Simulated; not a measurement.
Reactions of BrCl3Zr, SMILES `[Cl][Zr]([Cl])([Cl])[Br]`.

Isolated molecules relaxed with PBE0-D4/def2-TZVP; ΔE leaves out vibrations. CBS: MP2 limit from def2 TZ/QZ plus the TZ coupled-cluster correction, frozen cores. This one scheme is used for every species. Functionals use def2-TZVPP. def2 core potentials past Kr. For Br, I, Zr outer-core shells are correlated without core-valence functions, which leaves a few kJ/mol of doubt a bond. Scalar relativity is left out up to krypton. One conformer a species, not always the lowest.

```tsv
reaction	HF/CBS(def2) (kcal/mol)	B2PLYP (kcal/mol)	PBE0-D4 (kcal/mol)
`[Cl][Zr]([Cl])([Cl])[Br]` + NH₃ → `[NH2][Zr]([Cl])([Cl])[Cl]` + HBr	21.4	21.2	21.3
`[Cl][Zr]([Cl])([Cl])[Br]` + HCl → zirconium tetrachloride + HBr	-0.2	0.2	0.2
`[Cl][Zr]([Cl])([Cl])[Br]` + H₂O → `[OH][Zr]([Cl])([Cl])[Cl]` + HBr	3.3	4.3	5.5
`[Cl][Zr]([Cl])([Cl])[Br]` + H–F → `[F][Zr]([Cl])([Cl])[Br]` + HCl	-5.5	-4.7	-3.4
`[Cl][Zr]([Cl])([Cl])[Br]` + `C[SiH2][SiH](F)F` → `[F][Zr]([Cl])([Cl])[Br]` + `C[SiH2][SiH](F)Cl`	8.1	6.3	4.4
`[Cl][Zr]([Cl])([Cl])[Br]` + HBr → `[Cl][Zr]([Cl])([Br])[Br]` + HCl	0.3	-0.3	-0.2
`[Cl][Zr]([Cl])([Cl])[Br]` + HI → `[Cl][Zr]([Cl])([Cl])[I]` + HBr	3.9	2.4	2.3
`[Cl][Zr]([Cl])([Cl])[Br]` + CH₃NH₂ → `C[NH][Zr]([Cl])([Cl])[Cl]` + HBr	21.3	18.8	18.6
`[Cl][Zr]([Cl])([Cl])[Br]` + H₂S → `[SH][Zr]([Cl])([Cl])[Cl]` + HBr	19.0	16.4	15.5
```

Q: Give the CCSD(T)/CBS values in the same order. (Estimate.)

A: The calculation gave: 21.8, 0.9, 6.1, -2.3, 6.8, -0.9, 2.1, 18.5, 16.5 kcal/mol.

Largest T1 diagnostic: 0.016, for `[SH][Zr]([Cl])([Cl])[Cl]`.

Wall-clock times of runs on species here (2 to 11 atoms): PBE0-D4/def2-TZVPP single point (19 runs), 0.15 to 17 s each on 2 to 8 threads, plus one NVIDIA H100 GPU for one of the runs; PBE0-D4/def2-TZVP vibrational analysis (18 runs), 0.8 s to 5.7 min each on 2 to 8 threads, plus one NVIDIA H100 GPU for one of the runs. They ran on various AMD EPYC, Arm Neoverse and Intel Xeon processors (where recorded). Some hosts and some GPUs were shared, and the program was a development build.
